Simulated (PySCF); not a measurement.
In(H)2(Cl)(OH2) (ClH₄InO), SMILES O.[InH2][Cl] (of its parts, which are bonded in the computed structure), neutral, multiplicity 1.

The structure is a stationary point at PBE-D3(BJ)/def2-SVP. The def2 effective core potentials stand for the cores of In; spin–orbit coupling is left out.

Computed with PySCF with PBE-D3(BJ)/def2-SVP.

Frequencies are harmonic and unscaled.

Computed normal modes with their intensities:
| mode | ν (cm⁻¹) | IR (km/mol) | moving atoms (share of kinetic energy) |
|---|---|---|---|
| 1 | 160 | 17.8 | O 47 %, Cl 28 %, In 14 %, H 11 % |
| 2 | 251 | 26.9 | O 67 %, Cl 14 %, In 13 % |
| 3 | 286 | 11.0 | H 96 % |
| 4 | 303 | 43.8 | H 85 % |
| 5 | 324 | 56.5 | Cl 57 %, In 16 %, O 14 %, H 13 % |
| 6 | 389 | 25.7 | H 96 % |
| 7 | 531 | 171.4 | H 92 % |
| 8 | 556 | 91.8 | H 95 % |
| 9 | 574 | 93.0 | H 98 % |
| 10 | 763 | 223.5 | H 95 % |
| 11 | 1576 | 39.2 | H 93 % |
| 12 | 1754 | 93.5 | H 100 % |
| 13 | 1787 | 199.7 | H 99 % |
| 14 | 3365 | 203.6 | H 95 % |
| 15 | 3717 | 89.7 | H 94 % |
